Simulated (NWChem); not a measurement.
|  | SMILES | formula | geometry optimised at |
|---|---|---|---|
| A | [F][Pb][F] | PbF2, singlet | PBE0/def2-SVP |
| B | COc1ccn(C)c1 | C6H9NO | B3LYP/6-31G* (spherical d) |
| C | [SiH3][GeH2][SiH3] | GeSi2H8 | PBE0/def2-SVP |
| D | C=C=C(Cl)Cl | C3H2Cl2 | PBE-D3(BJ)/def2-SVP |

Rank by vertical ionisation energy (ΔSCF), lowest first, as NWChem gives it at B3LYP/def2-SVP; def2 core potentials past Kr. Flexible species stand in one conformer each, which need not be the lowest.

B (7.48 eV), D (9.24 eV), C (9.79 eV), A (11.15 eV)
